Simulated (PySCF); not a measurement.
Geometries of 3 isomers of C7H6N2, from PySCF 2.14.0, PBE0-D3(BJ)/def2-SVP geometry optimisation, gas phase. One conformer each, no zero-point energy, no frequencies.

Problem. Which isomer lies lowest at this level?
A.
```xyz
15
angstrom
C      2.088    0.537    0.049
C      1.923   -0.881   -0.038
C      0.679   -1.430   -0.060
N     -0.422   -0.611    0.004
C     -1.758   -0.895    0.000
N     -2.483    0.200    0.078
C     -1.622    1.242    0.133
C     -0.308    0.785    0.090
C      0.991    1.351    0.112
H      3.093    0.961    0.066
H      2.792   -1.538   -0.088
H      0.483   -2.501   -0.125
H     -2.131   -1.917   -0.060
H     -1.959    2.276    0.202
H      1.088    2.436    0.179
```
B.
```xyz
15
angstrom
C     -2.459   -0.900   -0.097
C     -1.094   -0.280   -0.088
C     -0.927    1.096    0.146
C      0.351    1.638    0.147
C      1.439    0.799   -0.084
C      1.172   -0.554   -0.307
C      2.267   -1.461   -0.552
N      3.169   -2.161   -0.745
N     -0.055   -1.080   -0.310
H     -3.096   -0.442   -0.870
H     -2.964   -0.757    0.870
H     -2.372   -1.975   -0.298
H     -1.800    1.728    0.324
H      0.504    2.704    0.327
H      2.465    1.171   -0.094
```
C.
```xyz
15
angstrom
C      1.973   -0.537    0.124
C      1.688    0.813   -0.219
C      0.395    1.246   -0.297
N     -0.622    0.369   -0.042
C     -1.983    0.536   -0.051
C     -2.500   -0.701    0.284
N     -1.526   -1.616    0.497
C     -0.388   -0.971    0.300
C      0.952   -1.416    0.380
H      3.012   -0.870    0.183
H      2.495    1.518   -0.424
H      0.109    2.267   -0.554
H     -2.449    1.489   -0.287
H     -3.555   -0.959    0.378
H      1.125   -2.459    0.646
```

Solution. C. That is `c1ccn2ccnc2c1`, 3.9 kcal/mol below the next.

| SMILES | atoms numbered as above | E (Eh) | relative (kcal/mol) | relative (kJ/mol) | dipole (D) |
| --- | --- | --- | --- | --- | --- |
| c1ccn2ccnc2c1 | [cH:1]1[cH:2][cH:3][n:4]2[cH:5][cH:6][n:7][c:8]2[cH:9]1 | -379.15673 | 0.0 | 0.0 | 3.30 |
| c1ccn2cncc2c1 | [cH:1]1[cH:2][cH:3][n:4]2[cH:5][n:6][cH:7][c:8]2[cH:9]1 | -379.15049 | 3.9 | 16.4 | 3.37 |
| Cc1cccc(C#N)n1 | [CH3:1][c:2]1[cH:3][cH:4][cH:5][c:6]([C:7]#[N:8])[n:9]1 | -379.13356 | 14.5 | 60.8 | 5.71 |

As drawn, the highest has a C≡N group, which the lowest lacks.

Cost: 3 timed runs behind this (PBE0-D3(BJ)/def2-SVP geometry optimisation; inputs of 15 atoms) took 50 to 62 s of wall time each, on one thread (processor not recorded).
